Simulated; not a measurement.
Results of a calculation; reference values are marked as such.
All-electron atom: Lv I in [Rn] 5f14 6d10 7s2 7p4 (a chosen configuration; the ground configuration is not known).

Level of theory: non-relativistic Kohn-Sham, TPSS, spin-polarised, spherical densities, point nucleus; open shells are filled with parallel spins first (spin-orbit coupling, left out, can overturn this in heavy ions); meta-GGA in the generalised Kohn-Sham scheme; relativity is left out, which matters for an element this heavy (a radial shooting solver on a logarithmic mesh with Libxc functionals).

Energy parts (hartree):
part                        energy
total                  -44491.3586
kinetic                 44484.4138
electron-nucleus      -105326.3491
Hartree                 16983.7087
exchange-correlation     -633.1320

Orbitals (lengths in bohr, moments of r in powers of bohr; <r^-3> diverges for s and p1/2):
[
 {"orbital": "1s up", "occ.": "1", "eigenvalue (hartree)": "-5976.614", "<r>": "0.01301", "<r^-3>": "-"},
 {"orbital": "1s down", "occ.": "1", "eigenvalue (hartree)": "-5976.613", "<r>": "0.01301", "<r^-3>": "-"},
 {"orbital": "2s up", "occ.": "1", "eigenvalue (hartree)": "-1087.110", "<r>": "0.05402", "<r^-3>": "-"},
 {"orbital": "2s down", "occ.": "1", "eigenvalue (hartree)": "-1087.110", "<r>": "0.05402", "<r^-3>": "-"},
 {"orbital": "2p up", "occ.": "3", "eigenvalue (hartree)": "-1059.429", "<r>": "0.04544", "<r^-3>": "57940"},
 {"orbital": "2p down", "occ.": "3", "eigenvalue (hartree)": "-1059.429", "<r>": "0.04544", "<r^-3>": "57940"},
 {"orbital": "3s up", "occ.": "1", "eigenvalue (hartree)": "-297.0130", "<r>": "0.1322", "<r^-3>": "-"},
 {"orbital": "3s down", "occ.": "1", "eigenvalue (hartree)": "-297.0128", "<r>": "0.1322", "<r^-3>": "-"},
 {"orbital": "3p up", "occ.": "3", "eigenvalue (hartree)": "-282.8133", "<r>": "0.1247", "<r^-3>": "13760"},
 {"orbital": "3p down", "occ.": "3", "eigenvalue (hartree)": "-282.8129", "<r>": "0.1247", "<r^-3>": "13760"},
 {"orbital": "3d up", "occ.": "5", "eigenvalue (hartree)": "-256.3528", "<r>": "0.1071", "<r^-3>": "2565"},
 {"orbital": "3d down", "occ.": "5", "eigenvalue (hartree)": "-256.3524", "<r>": "0.1071", "<r^-3>": "2565"},
 {"orbital": "4s up", "occ.": "1", "eigenvalue (hartree)": "-86.07155", "<r>": "0.2712", "<r^-3>": "-"},
 {"orbital": "4s down", "occ.": "1", "eigenvalue (hartree)": "-86.07115", "<r>": "0.2711", "<r^-3>": "-"},
 {"orbital": "4p up", "occ.": "3", "eigenvalue (hartree)": "-78.99678", "<r>": "0.2678", "<r^-3>": "3966"},
 {"orbital": "4p down", "occ.": "3", "eigenvalue (hartree)": "-78.99631", "<r>": "0.2678", "<r^-3>": "3966"},
 {"orbital": "4d up", "occ.": "5", "eigenvalue (hartree)": "-65.71184", "<r>": "0.2585", "<r^-3>": "698.7"},
 {"orbital": "4d down", "occ.": "5", "eigenvalue (hartree)": "-65.71135", "<r>": "0.2585", "<r^-3>": "698.7"},
 {"orbital": "4f up", "occ.": "7", "eigenvalue (hartree)": "-46.97579", "<r>": "0.2367", "<r^-3>": "201.0"},
 {"orbital": "4f down", "occ.": "7", "eigenvalue (hartree)": "-46.97532", "<r>": "0.2367", "<r^-3>": "201.0"},
 {"orbital": "5s up", "occ.": "1", "eigenvalue (hartree)": "-22.29363", "<r>": "0.5244", "<r^-3>": "-"},
 {"orbital": "5s down", "occ.": "1", "eigenvalue (hartree)": "-22.29295", "<r>": "0.5244", "<r^-3>": "-"},
 {"orbital": "5p up", "occ.": "3", "eigenvalue (hartree)": "-19.12612", "<r>": "0.5349", "<r^-3>": "1147"},
 {"orbital": "5p down", "occ.": "3", "eigenvalue (hartree)": "-19.12534", "<r>": "0.5349", "<r^-3>": "1147"},
 {"orbital": "5d up", "occ.": "5", "eigenvalue (hartree)": "-13.34126", "<r>": "0.5588", "<r^-3>": "183.9"},
 {"orbital": "5d down", "occ.": "5", "eigenvalue (hartree)": "-13.34026", "<r>": "0.5588", "<r^-3>": "183.9"},
 {"orbital": "5f up", "occ.": "7", "eigenvalue (hartree)": "-5.81572", "<r>": "0.6162", "<r^-3>": "42.28"},
 {"orbital": "5f down", "occ.": "7", "eigenvalue (hartree)": "-5.81417", "<r>": "0.6161", "<r^-3>": "42.29"},
 {"orbital": "6s up", "occ.": "1", "eigenvalue (hartree)": "-4.21163", "<r>": "1.065", "<r^-3>": "-"},
 {"orbital": "6s down", "occ.": "1", "eigenvalue (hartree)": "-4.20854", "<r>": "1.065", "<r^-3>": "-"},
 {"orbital": "6p up", "occ.": "3", "eigenvalue (hartree)": "-3.08970", "<r>": "1.136", "<r^-3>": "248.8"},
 {"orbital": "6p down", "occ.": "3", "eigenvalue (hartree)": "-3.08662", "<r>": "1.136", "<r^-3>": "248.7"},
 {"orbital": "6d up", "occ.": "5", "eigenvalue (hartree)": "-1.25007", "<r>": "1.364", "<r^-3>": "29.77"},
 {"orbital": "6d down", "occ.": "5", "eigenvalue (hartree)": "-1.24411", "<r>": "1.359", "<r^-3>": "29.95"},
 {"orbital": "7s up", "occ.": "1", "eigenvalue (hartree)": "-0.45253", "<r>": "2.606", "<r^-3>": "-"},
 {"orbital": "7s down", "occ.": "1", "eigenvalue (hartree)": "-0.41047", "<r>": "2.594", "<r^-3>": "-"},
 {"orbital": "7p up", "occ.": "3", "eigenvalue (hartree)": "-0.22019", "<r>": "3.119", "<r^-3>": "24.96"},
 {"orbital": "7p down", "occ.": "1", "eigenvalue (hartree)": "-0.17809", "<r>": "3.177", "<r^-3>": "24.63"}
]

The highest occupied level is 7p down at -4.846 eV. The electron density at the nucleus is 1.135e+06 e/bohr^3. Summed over all electrons, <r^2> = 106.6 bohr^2, which gives a Langevin (diamagnetic) susceptibility term of -84.4 x 10^-6 cm^3/mol.

The run behind this needed 0.25 s of wall time on one thread (processor not recorded).
